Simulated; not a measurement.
Stepwise reaction of `C[Se][SiH2][Se]C` with methanol, as a gas-phase model of exchange steps in deposition or etching. ΔE in kJ/mol.

Computed with an electronic-structure code on PBE0-D4/def2-TZVP structures; ΔE is electronic, products minus reactants. CBS: MP2 limit from def2 TZ/QZ plus the TZ coupled-cluster correction, frozen cores. This one scheme is used for every species. Functionals use def2-TZVPP. B3LYP here is the variant with VWN-RPA as its local correlation; programs differ in this. For Se outer-core shells are correlated without core-valence functions, which leaves a few kJ/mol of doubt a bond. Scalar relativity is left out up to krypton. Each species was taken in one conformer, which may not be the lowest.

| step | reaction | PBE-D4 | B3LYP-D4 | ωB97M-V | CCSD(T)/CBS |
| --- | --- | --- | --- | --- | --- |
| 2 | `CO[SiH2][Se]C` + CH₃OH → `CO[SiH2]OC` + `C[SeH]` | -29.6 | -45.3 | -45.2 | -40.9 |

Question: Give the row of step 1, `C[Se][SiH2][Se]C` + CH₃OH → `CO[SiH2][Se]C` + `C[SeH]`. (An estimate is asked.)

Answer: the program gave:
```tsv
step	reaction	PBE-D4	B3LYP-D4	ωB97M-V	CCSD(T)/CBS
1	`C[Se][SiH2][Se]C` + CH₃OH → `CO[SiH2][Se]C` + `C[SeH]`	-19.5	-33.8	-34.5	-28.5
```

Question: By hand: ΔE of the 2 steps together at CCSD(T)/CBS.

Answer: (-28.5) + (-40.9) = -69.4 kJ/mol, or -34.7 kJ/mol a step.

In ΔE each step is lower than the one before. All are downhill at CCSD(T)/CBS. PBE-D4 differs from CCSD(T)/CBS by 9.0 to 11.3 kJ/mol a step. Isolated molecules leave out the surface, adducts and barriers. Largest T1 diagnostic: 0.011.

Wall times of runs on species here (6 to 13 atoms): B3LYP-D4/def2-TZVPP single point (5 runs), 1.6 to 5.5 s each on 2 to 4 threads, plus one NVIDIA H100 GPU for 2 of the runs; PBE0-D4/def2-TZVP relaxation (5 runs), 6 to 65 s each on 2 to 4 threads, plus one NVIDIA H100 GPU for 2 of the runs. They ran on AMD EPYC 7R13 or Intel Xeon Platinum 8259CL (where recorded). Some hosts and some GPUs were shared, so the times are rough. The program was a development build.
